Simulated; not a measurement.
Consider the formal exchange of groups at the Si–N bond: `N[Si](N)(N)F` + ethane → `CC[Si](N)(N)F` + NH₃.

Program: an electronic-structure code. Geometries: PBE0-D4/def2-TZVP. ΔE: electronic, gas phase. CBS: MP2 limit from def2 TZ/QZ plus the TZ coupled-cluster correction, frozen cores. This one scheme is used for every species. Functionals use def2-TZVPP. B3LYP here is the variant with VWN-RPA as its local correlation; programs differ in this. One conformer a species, not always the lowest.

`N[Si](N)(N)F`:

Z-matrix (Å, degrees):
```
Si
N 1 1.698
N 1 1.698 2 110.6
N 1 1.699 2 110.1 3 122.4
F 1 1.608 2 108.6 3 -118.7
H 2 1.004 1 120.4 3 -120.3
H 2 1.005 1 123.3 3 82.1
H 3 1.005 1 123.2 2 -153.9
H 3 1.004 1 120.4 2 3.1
H 4 1.005 1 123.1 2 82.0
H 4 1.004 1 120.2 2 -122.1
```

`CC`:

Z-matrix (Å, degrees):
```
C
C 1 1.519
H 1 1.093 2 111.4
H 1 1.093 2 111.4 3 120.0
H 1 1.093 2 111.4 3 -120.0
H 2 1.093 1 111.4 3 180.0
H 2 1.093 1 111.4 3 -60.0
H 2 1.093 1 111.4 3 60.0
```

`CC[Si](N)(N)F`:

Z-matrix (Å, degrees):
```
C
C 1 1.527
H 1 1.093 2 111.5
H 1 1.093 2 111.1 3 119.5
H 1 1.093 2 111.8 3 -120.6
Si 2 1.862 1 114.3 3 -60.1
H 2 1.097 1 110.5 3 62.7
H 2 1.096 1 110.3 3 178.8
N 6 1.700 2 108.3 1 66.2
N 6 1.704 2 118.3 1 -55.2
F 6 1.609 2 105.3 1 -170.2
H 9 1.006 6 121.6 2 34.8
H 9 1.007 6 120.9 2 -173.7
H 10 1.005 6 121.8 2 72.5
H 10 1.006 6 121.6 2 -83.1
```

NH₃:

Z-matrix (Å, degrees):
```
N
H 1 1.013
H 1 1.013 2 107.1
H 1 1.013 2 107.1 3 -114.5
```

Problem. Is it downhill or uphill in electronic energy at CCSD(T)/CBS, and by how much? (Estimate.)

Solution. The program gave: Uphill: ΔE = +16.0 kcal/mol.

Problem. What do these levels give: PBE-D4, B3LYP-D4, ωB97M-V, HF/def2-TZVPP, CCSD/def2-TZVPP, HF/def2-QZVPP? (An estimate is asked.)

Solution. Computed: PBE-D4 14.5, B3LYP-D4 16.6, ωB97M-V 16.3, HF/def2-TZVPP 20.4, CCSD/def2-TZVPP 16.5, HF/def2-QZVPP 20.7 kcal/mol.

Largest T1 diagnostic among the species: 0.010.

From PBE to PBE0 (25 % exact exchange), in def2-TZVPP and without D4, ΔE moves by +0.9 kcal/mol. The D4 term adds −1.5 kcal/mol with B3LYP and −0.9 kcal/mol with PBE0; it sums over pairs of atoms, weighted by their polarisabilities, and B3LYP, whose exchange is more repulsive, gets the larger term.

Wall times of runs on species here (4 to 15 atoms): B97M-V/def2-TZVPP single point (3 runs), 1.2 to 12 s each on 2 to 4 threads; B3LYP-D4/def2-TZVPP single point (4 runs), 0.83 to 7.5 s each on 2 to 4 threads, plus one NVIDIA H100 GPU for one of the runs; PBE0-D4/def2-TZVP relaxation (4 runs), 2.4 to 37 s each on 2 to 4 threads, plus one NVIDIA H100 GPU for one of the runs; CCSD(T)/def2-QZVPP single point (2 runs), 10 s to 4.8 min each on 2 threads. They ran on AMD EPYC 7R13 or Arm Neoverse N1 (where recorded). Some hosts and some GPUs were shared with other jobs. The program was a development build.
